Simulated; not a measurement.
# Molecular dynamics of C

input.yaml

```yaml
accuracy: low
crystal:
  lattice:
    - [9.864, 0.0, 0.0]
    - [-4.932, 8.542475, 0.0]
    - [0.0, 0.0, 13.0]
  atoms:
    - { symbol: C, position: [0.0, 0.0, 0.0769231] }
    - { symbol: C, position: [0.16666667, 0.08333333, 0.0769231] }
    - { symbol: C, position: [-1.0e-08, 0.24999999, 0.0769231] }
    - { symbol: C, position: [0.16666666, 0.33333333, 0.0769231] }
    - { symbol: C, position: [-1.0e-08, 0.49999999, 0.0769231] }
    - { symbol: C, position: [0.16666666, 0.58333332, 0.0769231] }
    - { symbol: C, position: [-2.0e-08, 0.74999998, 0.0769231] }
    - { symbol: C, position: [0.16666665, 0.83333331, 0.0769231] }
    - { symbol: C, position: [0.25000001, 0.0, 0.0769231] }
    - { symbol: C, position: [0.41666667, 0.08333333, 0.0769231] }
    - { symbol: C, position: [0.25, 0.24999999, 0.0769231] }
    - { symbol: C, position: [0.41666667, 0.33333333, 0.0769231] }
    - { symbol: C, position: [0.24999999, 0.49999999, 0.0769231] }
    - { symbol: C, position: [0.41666666, 0.58333332, 0.0769231] }
    - { symbol: C, position: [0.24999999, 0.74999998, 0.0769231] }
    - { symbol: C, position: [0.41666666, 0.83333331, 0.0769231] }
    - { symbol: C, position: [0.50000001, 0.0, 0.0769231] }
    - { symbol: C, position: [0.66666668, 0.08333333, 0.0769231] }
    - { symbol: C, position: [0.50000001, 0.24999999, 0.0769231] }
    - { symbol: C, position: [0.66666667, 0.33333333, 0.0769231] }
    - { symbol: C, position: [0.5, 0.49999999, 0.0769231] }
    - { symbol: C, position: [0.66666667, 0.58333332, 0.0769231] }
    - { symbol: C, position: [0.49999999, 0.74999998, 0.0769231] }
    - { symbol: C, position: [0.66666666, 0.83333331, 0.0769231] }
    - { symbol: C, position: [0.75000002, 0.0, 0.0769231] }
    - { symbol: C, position: [0.91666669, 0.08333333, 0.0769231] }
    - { symbol: C, position: [0.75000001, 0.24999999, 0.0769231] }
    - { symbol: C, position: [0.91666668, 0.33333333, 0.0769231] }
    - { symbol: C, position: [0.75000001, 0.49999999, 0.0769231] }
    - { symbol: C, position: [0.91666667, 0.58333332, 0.0769231] }
    - { symbol: C, position: [0.75, 0.74999998, 0.0769231] }
    - { symbol: C, position: [0.91666667, 0.83333331, 0.0769231] }
basis:
  ecutwfc: 420.0
kpoints:
  mp_grid: { grid: [1, 1, 1] }
hamiltonian:
  xc: lda
  pseudopotentials: { kind: paw, paw: { folder: soft_1 } }
scf:
  occupations: { method: fermi_dirac, width: 0.05 }
  lower_state_search: "off"
md:
  timestep: 1
  n_steps: 150
  ensemble: nve
  temperature: 600.0
  initial_velocities: maxwell_boltzmann
  seed: 918245
```

Run as:

```bash
$ dft run input.yaml --threads 1 --pin off --max-ram 3072MiB --backend cpu --events-out ev --progress --plain --runs-dir out
```

It starts from a relaxed structure.

Output, in part (step lines):

```
md step     0: t =     0.00 fs  T =   600.0 K  F+E_penalty+E_count = -7775.19502635 eV  E_kin = 2.404236 eV  conserved = -7772.79079037 eV  (9 SCF iters)
md step     1: t =     1.00 fs  T =   578.3 K  F+E_penalty+E_count = -7775.10680834 eV  E_kin = 2.317436 eV  conserved = -7772.78937201 eV  (7 SCF iters)
md step     2: t =     2.00 fs  T =   518.6 K  F+E_penalty+E_count = -7774.86367246 eV  E_kin = 2.077980 eV  conserved = -7772.78569232 eV  (7 SCF iters)
md step     3: t =     3.00 fs  T =   434.8 K  F+E_penalty+E_count = -7774.52310353 eV  E_kin = 1.742348 eV  conserved = -7772.78075600 eV  (7 SCF iters)
md step     4: t =     4.00 fs  T =   346.0 K  F+E_penalty+E_count = -7774.16239105 eV  E_kin = 1.386475 eV  conserved = -7772.77591644 eV  (7 SCF iters)
md step     5: t =     5.00 fs  T =   270.7 K  F+E_penalty+E_count = -7773.85738691 eV  E_kin = 1.084902 eV  conserved = -7772.77248467 eV  (4 SCF iters)
md step     6: t =     6.00 fs  T =   222.3 K  F+E_penalty+E_count = -7773.66200657 eV  E_kin = 0.890707 eV  conserved = -7772.77130003 eV  (3 SCF iters)
md step     7: t =     7.00 fs  T =   205.3 K  F+E_penalty+E_count = -7773.59509787 eV  E_kin = 0.822647 eV  conserved = -7772.77245107 eV  (4 SCF iters)
[... lines left out ...]
```

The steps, from the saved trajectory:

| time (fs) | T (K) | potential energy less start (eV) | conserved less start (meV/atom) |
| --- | --- | --- | --- |
| 0 | 600 | 0.000 | 0.00 |
| 5 | 271 | 1.338 | 0.57 |
| 10 | 272 | 1.325 | 0.28 |
| 15 | 231 | 1.493 | 0.40 |
| 20 | 272 | 1.327 | 0.39 |
| 25 | 356 | 0.983 | 0.21 |
| 30 | 199 | 1.623 | 0.52 |
| 35 | 347 | 1.022 | 0.24 |
| 40 | 327 | 1.108 | 0.39 |
| 45 | 344 | 1.037 | 0.32 |
| 50 | 278 | 1.300 | 0.33 |
| 55 | 176 | 1.713 | 0.45 |
| 60 | 291 | 1.247 | 0.28 |
| 65 | 286 | 1.271 | 0.36 |
| 70 | 283 | 1.283 | 0.38 |
| 75 | 350 | 1.011 | 0.34 |
| 80 | 367 | 0.945 | 0.30 |
| 85 | 309 | 1.178 | 0.40 |
| 90 | 306 | 1.190 | 0.32 |
| 95 | 264 | 1.358 | 0.41 |
| 100 | 337 | 1.063 | 0.30 |
| 105 | 305 | 1.193 | 0.36 |
| 110 | 308 | 1.182 | 0.36 |
| 115 | 322 | 1.121 | 0.29 |
| 120 | 241 | 1.453 | 0.48 |
| 125 | 370 | 0.928 | 0.19 |
| 130 | 213 | 1.567 | 0.50 |
| 135 | 317 | 1.141 | 0.26 |
| 140 | 296 | 1.228 | 0.36 |
| 145 | 265 | 1.354 | 0.37 |
| 150 | 296 | 1.228 | 0.31 |

The run went to its last step. The conserved energy stayed within 0.61 meV per atom of its start (net change 0.31 meV per atom), so the integration is sound. Over the second half the temperature averaged 0.51 of the 600 K drawn at the start: a run that starts near a minimum puts about half its kinetic energy into the potential. A run of 0.15 ps of so small a system gives no equilibrium averages. Limits of this set-up: coarse k mesh, slab without dipole correction, PAW files made for another functional, a typed lattice constant that wasn't relaxed here, low accuracy level.

Mean squared displacements from the first frame to the last, about the centre of mass: C 0.01 Å².

Last frame:

```xyz
32
Lattice="9.8640 0.0000 0.0000 -4.9320 8.5425 0.0000 0.0000 0.0000 13.0000" Properties=species:S:1:pos:R:3
C 0.034 -0.040 0.959
C 1.234 0.677 0.907
C -1.202 2.123 0.949
C 0.037 2.883 0.838
C -2.461 4.288 0.802
C -1.263 4.974 0.841
C -3.728 6.436 1.115
C -2.486 7.095 1.066
C 2.471 0.002 1.023
C 3.721 0.735 0.960
C 1.256 2.129 0.955
C 2.454 2.857 0.983
C 0.006 4.292 0.848
C 1.198 4.996 1.029
C -1.242 6.405 1.063
C -0.035 7.120 1.078
C 4.959 0.010 0.993
C 6.153 0.711 1.042
C 3.678 2.152 0.935
C 4.921 2.823 0.979
C 2.465 4.293 1.172
C 3.701 5.000 1.127
C 1.208 6.397 1.067
C 2.460 7.124 1.101
C 7.413 0.021 1.052
C 8.700 0.717 0.981
C 6.162 2.138 0.973
C 7.395 2.837 0.914
C 4.964 4.239 1.052
C 6.165 4.973 1.018
C 3.681 6.399 1.050
C 4.895 7.095 1.127
```

The run took 17 min on 1 thread of Intel(R) Xeon(R) Processor @ 2.50GHz (Skylake/Cascade Lake) (shared host), peak memory 0.7 GiB.
